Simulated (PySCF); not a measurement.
## Structure elucidation problem

Molecular formula: C$_{6}$H$_{6}$FN. Simulated spectra:

1H NMR (300 MHz, computed): δ 7.16 (m, 1H), 7.14 (m, 1H), 6.86 (m, 1H), 6.84 (m, 1H), 3.52 (br s, 2H).

13C{1H} NMR (computed): δ 160.3 (C), 142.5 (C), 130.7 (CH), 123.2 (CH), 121.4 (CH), 120.6 (CH).

PySCF 2.14.0 with density-fitted response routines calculation with shielding tensors at B97-2/pcSseg-2 (GIAO) and geometry from PBE0-D3(BJ)/def2-TZVP; non-relativistic, one computed conformer, averaged over atoms made equivalent by symmetry, fast rotation or ring inversion, isolated molecule.

Shifts are taken against calculated references (same method and geometry level): 1H and 13C against TMS.

Question: Which candidate is it?
A. Nc1ccccc1F
B. Nc1ccc(F)cc1
C. Nc1cccc(F)c1

Answer: A. 

- Rings plus π bonds: 4 (1 ring in the answer).
- 6 carbon signals for 6 carbons: no two carbons are equivalent.
- Carbon types of the structure: 2 × C, 4 × CH, leaving 2 H on heteroatoms.
- δC 160.3: aromatic carbon bearing fluorine; an ipso carbon deshielded by its heteroatom.
- δC 142.5: aromatic carbon bearing nitrogen; the electronegative substituent deshields the carbon that carries it.
- δC 130.7, 123.2, 121.4, 120.6: aromatic CH.
- δH 7.16, 7.14, 6.86, 6.84: hydrogen on an aromatic CH.
- δH 3.52: hydrogen on an aniline-type nitrogen; exchangeable; this is the value without hydrogen bonding to other molecules.

The others: Nc1cccc(F)c1 has carbons computed at 175.0, 156.4, 137.8, 113.3, 109.4, 105.1; Nc1ccc(F)cc1 would give 4 carbon signals, not 6.

OH/NH shifts are gas-phase values; hydrogen bonding in solution moves them, usually downfield. Splittings by 19F in the carbon and heteronuclear signals aren't shown, as no couplings were computed. Shifts are as computed. Against solution values, carbons near 30 ppm lie about +3 ppm off and those near 130 ppm about +7 ppm. Of 1211 compounds with measured shifts, 218 miss one by over three times the rms of a fit or turn the order of signals round; such compounds aren't used in these exercises. Multiplicities follow the n + 1 count of equivalent neighbours, as no J values were calculated; m marks all less simple cases, F and P coupling included.

Cost: 3 timed runs behind this (B97-2/pcSseg-2 NMR shielding; inputs of 14 atoms) took 45 to 67 s of wall time each, on one thread of various Arm Neoverse and Intel Xeon processors. The hosts were shared with other jobs.
